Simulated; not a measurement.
Consider the formal exchange of groups at a C–C bond: `CC(=O)[SeH]` + `CC([SiH3])=S` → `C[SiH2]C(C)=S` + `O=C[SeH]`.

Computed with an electronic-structure code on PBE0-D4/def2-TZVP structures; ΔE is electronic, products minus reactants. CCSD(T)/CBS is the MP2 limit (def2-TZVPP, def2-QZVPP) plus CCSD(T) − MP2 in def2-TZVPP, frozen cores. For Se outer-core shells are correlated without core-valence functions, which leaves a few kJ/mol of doubt a bond. Scalar relativity is left out up to krypton. Each species was taken in one conformer, which may not be the lowest.

```csv
species,HF/def2-QZVPP energy (Eh)
`CC(=O)[SeH]`,-2552.88440
`CC([SiH3])=S`,-765.73859
`C[SiH2]C(C)=S`,-804.80574
`O=C[SeH]`,-2513.82135
```

Q: Work out ΔE.

A: ΔE = (-804.80574) + (-2513.82135) − (-2552.88440) − (-765.73859) = -0.00410 Eh = -10.8 kJ/mol. CCSD(T)/CBS gives -16.7 kJ/mol.

Largest T1 diagnostic among the species: 0.016.

At CCSD(T), def2-SVP lies +10.4 kJ/mol from the extrapolated value and def2-TZVPP +0.4 kJ/mol. In def2-TZVPP, CCSD(T) changes the Hartree–Fock value by −5.5 kJ/mol (the triples alone add −0.1 kJ/mol) and MP2 changes it by −5.9 kJ/mol. Leaving LDA and LC-ωPBE aside and taking each functional with its dispersion term where it has one, the values, not all of them listed here, spread over 3.9 kJ/mol, from B97M-V to ωB97X-V. LDA lies +3.4 kJ/mol from PBE without D4.

Wall times of runs on species here (5 to 13 atoms): LC-wPBE/def2-TZVPP single point (4 runs), 2.6 to 5.5 s each; PBE0-D4/def2-TZVP vibrational analysis (4 runs), 69 s to 3.8 min each. They ran on 2 to 4 threads of various Arm Neoverse and Intel Xeon processors (where recorded). Some hosts were shared, so the times are rough. The program was a development build.
